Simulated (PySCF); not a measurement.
# Nuclear quadrupole coupling in `CCC[Si@H](Cl)[SiH2]N`

C₃H₁₂ClNSi₂.
Cartesian coordinates in Å at the GFN2-xTB level; atoms count from 1:
```xyz
19
C3H12ClNSi2 angstrom
C     -2.0665    0.8146    0.5905
C     -2.1388   -0.6384    0.1429
C     -0.7874   -1.3460    0.2155
Si     0.5714   -0.5568   -0.8724
Cl     1.8390   -2.0908   -1.3770
Si     1.7920    1.1420    0.1189
N      3.1081    0.3831    0.9270
H     -1.6290    0.8843    1.5838
H     -1.4565    1.4000   -0.0940
H     -3.0619    1.2520    0.6227
H     -2.5161   -0.6808   -0.8812
H     -2.8538   -1.1693    0.7776
H     -0.4580   -1.3625    1.2573
H     -0.9281   -2.3898   -0.0763
H     -0.0479   -0.1994   -2.1592
H      2.1872    2.1598   -0.8759
H      1.0886    1.8643    1.1839
H      3.5801   -0.3901    0.4861
H      3.7676    0.9332    1.4528
```

Field gradients from the PBE0/pcSseg-1 density (PySCF, non-relativistic), principal values in atomic units, ordered |Vxx| ≤ |Vyy| ≤ |Vzz|:

| atom | Vxx | Vyy | Vzz |
| --- | --- | --- | --- |
| Cl5 | -1.0255 | -1.1082 | 2.1337 |
| N7 | 0.3584 | 0.6054 | -0.9638 |

Find the asymmetry η = (Vxx − Vyy)/Vzz and the couplings χ = eQV/h (234.96 MHz × Q in barn × V in au), with Q(35Cl) = −0.0817 b, Q(14N) = 0.02044 b.

| atom | environment | nucleus | η | χzz (MHz) | χxx (MHz) | χyy (MHz) |
| --- | --- | --- | --- | --- | --- | --- |
| Cl5 | silicon-bound chlorine | 35Cl | 0.04 | -40.96 | 19.69 | 21.27 |
| N7 | silicon-bound nitrogen | 14N | 0.26 | -4.629 | 1.721 | 2.908 |

The gradient is axial or nearly so (η below 0.05) at Cl5. The tensor is traceless: Vxx + Vyy + Vzz = 0.

What is Vzz at N7 in SI units (1 au = 9.71736 × 10²¹ V/m²)?

-0.9638 au = -9.366 × 10²¹ V/m².

And the gradient at the other heavy atoms, for which no coupling is worked out here?

```
atom                  environment  Vzz (au)     η
  C1                methyl carbon     0.035  0.96
  C2             chain CH2 carbon    -0.065  0.95
  C3  sp3 carbon bound to silicon     0.043  0.60
 Si4       chlorine-bound silicon     0.830  0.16
 Si6                 SiH2 silicon     0.214  0.34
```

Were the hydrogens deuterons (Q(2H) = 0.00286 b), χzz would run from 102 kHz (H16) to 289 kHz (H19).

Isolated species at its GFN2-xTB geometry (one conformer only). GFN2-xTB bond lengths can be off by several hundredths of an ångström, more for odd bonds, and the gradients follow them. The small basis limits the accuracy of the gradients.

The run behind these numbers computed NMR shieldings as well. Time: 43 s (with the writing of density and orbital grids); peak memory 0.92 GiB. Hardware: Arm Neoverse V2, one thread, on a shared host.
